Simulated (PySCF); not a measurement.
## A small calculation by hand: oscillator strength and radiative lifetime

Al(H)2(F)(HNMe2) (C2H9AlFN), SMILES CNC.[F][AlH2] (of its parts, which are bonded in the computed structure), neutral, multiplicity 1.

Geometry optimised at B3LYP-D3(BJ)/def2-SVP. The structure was generated by enumeration; whether it is a known compound was not checked.

TDDFT-PBE/def2-SVPD (PySCF) puts the first singlet state with f over 0.02 at 7.10 eV (vertical), with the transition dipole (-0.140, 0.340, -0.565) in atomic units.

Question: Find the oscillator strength, the wavelength and the radiative lifetime that this transition would have in vacuum if emission retraced absorption.

Answer: 
|μ|² = 0.4544 au, so |μ| = 1.71 D. ΔE = 7.10/27.211 = 0.2609 hartree. f = (2/3) ΔE |μ|² = 0.079 (the program prints 0.079).
λ = 1239.84/7.10 = 175 nm; ν = 57265 cm⁻¹.
Einstein's coefficient A = 0.6670 ν² f s⁻¹ (ν in cm⁻¹) = 1.7e8 s⁻¹, so τ = 1/A = 5.8 ns. This state is S6; the lower singlets have f = 0.008, 0.001, 0.005, 0.010, 0.015. The figure is the radiative limit of this one transition; relaxation, internal conversion, crossing to triplets and a medium change what is measured.
